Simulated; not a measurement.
All-electron atom: Ca8+ in [Ne] 3s2. Method: non-relativistic Kohn-Sham, PBE, spin-polarised, spherical densities, point nucleus; computed with a radial shooting solver on a logarithmic mesh with Libxc functionals.

Normalised radial functions P(r) = r R(r), r in bohr:

r,1s
0.007851,1.1736
0.01107,1.5521
0.01562,1.9995
0.02186,2.4710
0.03083,2.9165
0.04349,3.2026
0.06135,3.1792
0.08654,2.7415
0.1221,1.9433
0.1722,1.0496
0.241,0.4000
0.3399,0.0890
0.4794,0.0096
0.6763,0.0004
0.954,0.0000
1.346,0.0000
1.898,0.0000
2.656,0.0000

1s: eigenvalue -4101.0 eV, 0 radial nodes, <r> = 0.0773 bohr, 90 % of the charge inside 0.138 bohr.

Cost: the calculation behind this needed 0.12 s (wall time) on one thread (processor not recorded).
